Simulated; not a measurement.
Basis sets compared for Cu(PMe2H)H (C2H8CuP). Total charge 0; singlet. Geometry PBE-D4/def2-SVP. The program on 4 threads of Arm Neoverse V1 on a shared host; times are rough, and most runs start from earlier orbitals.

Cartesian coordinates in Å:
```
Cu 0.080 -2.022 1.356
P -0.009 0.027 0.554
C 1.433 0.557 -0.475
C -1.467 0.417 -0.513
H -0.074 1.123 1.482
H 2.356 0.498 0.134
H 1.313 1.587 -0.867
H 1.540 -0.149 -1.323
H -1.484 -0.295 -1.362
H -2.396 0.271 0.072
H -1.436 1.454 -0.904
H 0.144 -3.468 1.846
```

The 6-31G sets use Cartesian d functions. B3LYP takes the VWN-RPA correlation.

Binding counts from free atoms (Cu doublet, P quartet, C triplet, H doublet) in the same basis, without a counterpoise term.

```csv
level,functions,energy (Eh),HOMO (eV),LUMO (eV),binding per atom (eV),wall time
HF/STO-3G,45,-2036.6262,-2.79,3.77,–,0.35 s
HF/6-31G,76,-2059.6243,-7.81,2.34,2.33,0.45 s
PBE-D4/def2-SVP,117,-2061.9770,-4.56,-0.76,3.45,1.2 s
PBE-D4/def2-TZVP (with forces),192,-2062.4467,-4.84,-1.21,3.43,2.5 s
r2SCAN-D4/def2-TZVP,192,-2062.8690,-4.92,-0.94,3.40,4.1 s
B3LYP-D4/6-31G,76,-2062.5846,-5.03,-0.36,3.33,1.1 s
B3LYP-D4/def2-TZVP,192,-2063.0489,-5.76,-0.63,3.38,2.8 s
PBE0-D4/def2-SVP,117,-2062.0278,-5.62,0.07,3.39,1.7 s
PBE0-D4/def2-TZVP,192,-2062.4827,-5.87,-0.38,3.37,3.2 s
```

Task: Estimate the rows for PBE-D4/def2-TZVPD, r2SCAN-D4/def2-TZVPD, PBE0-D4/def2-TZVPD.

Result: 
| level | functions | energy (Eh) | HOMO (eV) | LUMO (eV) | binding per atom (eV) | wall time |
| --- | --- | --- | --- | --- | --- | --- |
| PBE-D4/def2-TZVPD | 237 | -2062.4485 | -4.86 | -1.44 | 3.43 | 3 s |
| r2SCAN-D4/def2-TZVPD | 237 | -2062.8703 | -4.93 | -1.14 | 3.40 | 5.5 s |
| PBE0-D4/def2-TZVPD | 237 | -2062.4840 | -5.89 | -0.69 | 3.37 | 3.8 s |
